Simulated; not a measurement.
Reactions of CH4F2SSi (`CS[SiH](F)F`).

Computed with an electronic-structure code on PBE0-D4/def2-TZVP structures; ΔE is electronic, products minus reactants. CCSD(T)/CBS adds triple-zeta CCSD(T) − MP2 to the extrapolated MP2 energy (def2 sets, frozen cores). This one scheme is used for every species. DFT in def2-TZVPP. Triplets are unrestricted, without spin–orbit coupling. One conformer a species, not always the lowest.

```csv
reaction,CCSD(T)/CBS(def2) (kJ/mol)
`CS[SiH](F)F` + SiH₄ → `CS[SiH](F)[SiH3]` + H–F,153
`CS[SiH](F)F` + `N[SiH2][SiH](O)O` → `O[SiH](O)[SiH](F)F` + `CS[SiH2]N`,11
`CS[SiH](F)F` + NH₃ → `CS[SiH](N)F` + H–F,?
`CS[SiH](F)F` → F₂ + `CS[SiH]`,994
`CS[SiH](F)F` → `FC[SiH](F)S`,210
`CS[SiH](F)F` + H₂O → `CS[SiH](O)F` + H–F,37
`CS[SiH](F)F` → `F[SiH2]C(F)S`,?
`CS[SiH](F)F` → `[CH2]` (triplet) + `F[SiH](F)S`,425
`CS[SiH](F)F` + `BN(C)[SiH2]N` → `CS[SiH](N)F` + `BN(C)[SiH2]F`,-12
`CS[SiH](F)F` + `C=C1[SiH2]C1Cl` → `CS[Si](F)(F)Cl` + `C=C1C[SiH2]1`,?
```

(1) Fill in the missing values. (An estimate is asked.)

Largest T1 diagnostic: 0.016, for `CS[SiH]`.

Results:

(1) Computed: `CS[SiH](F)F` + NH₃ → `CS[SiH](N)F` + H–F: +77.0 kJ/mol; `CS[SiH](F)F` → `F[SiH2]C(F)S`: +316.5 kJ/mol; `CS[SiH](F)F` + `C=C1[SiH2]C1Cl` → `CS[Si](F)(F)Cl` + `C=C1C[SiH2]1`: -167.2 kJ/mol.

Wall-clock times of runs on species here: CCSD(T)/def2-TZVPP single point (22 runs), 0.25 s to 4.4 min each. They ran on 2 to 4 threads of various AMD EPYC, Arm Neoverse and Intel Xeon processors (where recorded), plus one NVIDIA H100 GPU for one of the runs. Some shared hosts and GPUs; development build.
